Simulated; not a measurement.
La3+, configuration [Xe] (the NIST ground configuration). Calculated with a radial shooting solver on a logarithmic mesh with Libxc functionals: scalar-relativistic Kohn-Sham, MS2 meta-GGA, spin-polarised, spherical densities, finite nucleus; meta-GGA in the generalised Kohn-Sham scheme; Fermi nuclear charge, rms radius 4.855 fm.

Normalised radial functions P(r) = r R(r), r in bohr:

r               4d       5s
0.0008795   0.0000   0.0290
0.001008    0.0000   0.0326
0.001164    0.0000   0.0368
0.001333    0.0000   0.0412
0.001527    0.0000   0.0461
0.001764    0.0000   0.0518
0.002021    0.0000   0.0576
0.002334    0.0001   0.0644
0.002674    0.0001   0.0713
0.003064    0.0001   0.0787
0.003538    0.0002   0.0870
0.004054    0.0002   0.0952
0.004644    0.0003   0.1036
0.005363    0.0005   0.1125
0.006145    0.0007   0.1207
0.00704     0.0011   0.1283
0.00813     0.0016   0.1353
0.009315    0.0023   0.1403
0.01076     0.0034   0.1431
0.01232     0.0049   0.1428
0.01412     0.0071   0.1386
0.01631     0.0104   0.1289
0.01868     0.0148   0.1140
0.0214      0.0210   0.0926
0.02472     0.0302   0.0623
0.02832     0.0422   0.0264
0.03245     0.0585  -0.0158
0.03747     0.0817  -0.0658
0.04293     0.1108  -0.1149
0.04958     0.1507  -0.1644
0.0568      0.1984  -0.2029
0.06508     0.2567  -0.2268
0.07516     0.3298  -0.2288
0.08611     0.4082  -0.2026
0.09865     0.4920  -0.1460
0.1139      0.5799  -0.0543
0.1305      0.6519   0.0540
0.1507      0.7024   0.1750
0.1727      0.7106   0.2734
0.1979      0.6653   0.3323
0.2285      0.5467   0.3281
0.2618      0.3623   0.2492
0.2999      0.1118   0.1012
0.3464     -0.2085  -0.1056
0.3969     -0.5308  -0.3039
0.4547     -0.8339  -0.4538
0.5251     -1.0902  -0.5078
0.6016     -1.2361  -0.4320
0.6948     -1.2689  -0.2223
0.796      -1.1903   0.0642
0.912      -1.0304   0.3841
1.053      -0.8117   0.6850
1.207      -0.5968   0.8779
1.382      -0.4032   0.9559
1.597      -0.2419   0.9148
1.829      -0.1380   0.7847
2.096      -0.0711   0.6045
2.42       -0.0308   0.4057
2.773      -0.0119   0.2455
3.202      -0.0036   0.1257
3.669      -0.0010   0.0580
4.203      -0.0002   0.0229
4.854      0.0000   0.0071
5.561      0.0000   0.0019

4d: eigenvalue -127.68 eV, 1 radial node at r = 0.316 bohr, <r> = 0.767 bohr, 90 % of the charge inside 1.15 bohr. 5s: eigenvalue -62.297 eV, 4 radial nodes at r = 0.0309, 0.122, 0.323, 0.774 bohr, <r> = 1.55 bohr, 90 % of the charge inside 2.22 bohr.

Timing: the calculation behind this needed 0.23 s on one thread (processor not recorded).
